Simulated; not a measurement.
Gd4+, configuration [Xe] 4f6 (the NIST ground configuration).

Calculated with a radial shooting solver on a logarithmic mesh with Libxc functionals: scalar-relativistic Kohn-Sham, PBEsol, spin-polarised, spherical densities, point nucleus; open shells are filled with parallel spins first (spin-orbit coupling, left out, can overturn this in heavy ions).

Energy parts (hartree):
part                       energy
total                 -11264.5351
kinetic                12096.4418
electron-nucleus      -27383.1454
Hartree                 4265.6466
exchange-correlation    -243.4781

Orbitals (lengths in bohr, moments of r in powers of bohr; r(max) is where P^2 peaks):
orbital  occ.  eigenvalue (hartree)   r(max)
1s up       1             -1842.223  0.01392
1s down     1             -1842.223  0.01392
2s up       1             -305.6064  0.07903
2s down     1             -305.6040  0.07903
2p up       3             -272.1632  0.06396
2p down     3             -272.1615  0.06396
3s up       1             -69.13240   0.2244
3s down     1             -69.04063   0.2243
3p up       3             -58.77410   0.2202
3p down     3             -58.68285   0.2201
3d up       5             -45.08584   0.1801
3d down     5             -45.01546   0.1800
4s up       1             -15.35557   0.5153
4s down     1             -15.14961   0.5152
4p up       3             -11.93311   0.5377
4p down     3             -11.72927   0.5375
4d up       5              -7.19829   0.5578
4d down     5              -6.99762   0.5577
4f up       6              -2.04233   0.5584
4f down     0              -1.85919   0.5609
5s up       1              -3.39187    1.174
5s down     1              -3.29362    1.186
5p up       3              -2.50030    1.311
5p down     3              -2.42720    1.329
5d up       0              -1.38704    1.664
5d down     0              -1.35069    1.698
6s up       0              -1.17492    2.670
6s down     0              -1.15758    2.707

The highest occupied level is 4f up at -55.575 eV. Summed over all electrons, <r^2> = 31.95 bohr^2, which gives a Langevin (diamagnetic) susceptibility term of -25.3 x 10^-6 cm^3/mol. Spin moment in Bohr magnetons: 6.

Cost: the run behind this needed 0.39 s of wall time on one thread (processor not recorded).
